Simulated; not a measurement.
Reactions of tetramethyltin (`[CH3][Sn]([CH3])([CH3])[CH3]`).

Computed with an electronic-structure code on PBE0-D4/def2-TZVP structures; ΔE is electronic, products minus reactants. CBS: MP2 limit from def2 TZ/QZ plus the TZ coupled-cluster correction, frozen cores. DFT in def2-TZVPP. B3LYP here is the variant with VWN-RPA as its local correlation; programs differ in this. Elements past krypton have def2 core potentials. For Br, Ge, Se, Sn outer-core shells are correlated without core-valence functions, which leaves a few kJ/mol of doubt a bond. Scalar relativity is left out up to krypton. One conformer a species, not always the lowest.

| reaction | B3LYP-D4 (eV) | CCSD(T)/CBS(def2) (eV) |
| --- | --- | --- |
| tetramethyltin + `[SiH3][O][AlH][Br]` → `[CH3][Sn]([CH3])([CH3])[Br]` + `[CH3][AlH][O][SiH3]` | 0.13 | 0.22 |
| tetramethyltin + `[F][GeH2][Br]` → `[CH3][Sn]([CH3])([CH3])[Br]` + `[CH3][GeH2][F]` | -0.63 | -0.65 |
| tetramethyltin + `C=C[Se]C=N` → `C=C[Se][Sn]([CH3])([CH3])[CH3]` + `CC=N` | -1.09 | -1.13 |
| tetramethyltin + `C#[C][SnH2][CH3]` → `C#[C][SnH]([CH3])[CH3]` + `[CH3][SnH]([CH3])[CH3]` | -0.03 | -0.04 |
| tetramethyltin + `CSCN` → `[CH3][SnH]([CH3])[CH3]` + `CCSCN` | 0.29 | 0.32 |
| tetramethyltin + `FCN[SiH3]` → `CN([SiH3])CF` + `[CH3][SnH]([CH3])[CH3]` | 0.54 | 0.63 |
| tetramethyltin + `C[CH2][GeH3]` → `C[CH](C)[GeH3]` + `[CH3][SnH]([CH3])[CH3]` | 0.29 | 0.32 |
| tetramethyltin + `[CH2]1[NH][GeH2]1` → `C[N]1[CH2][GeH2]1` + `[CH3][SnH]([CH3])[CH3]` | 0.50 | 0.60 |

Largest T1 diagnostic: 0.013, for `C#[C][SnH2][CH3]`.

Wall times of runs on species here (5 to 19 atoms): PBE0-D4/def2-TZVPP single point (20 runs), 0.85 to 16 s each on 2 to 4 threads, plus one NVIDIA H100 GPU for 4 of the runs; PBE0-D4/def2-TZVP vibrational analysis (13 runs), 29 s to 12 min each on 2 to 4 threads, plus one NVIDIA H100 GPU for one of the runs. They ran on various AMD EPYC and Arm Neoverse processors (where recorded). Some hosts and some GPUs were shared, and the program was a development build.
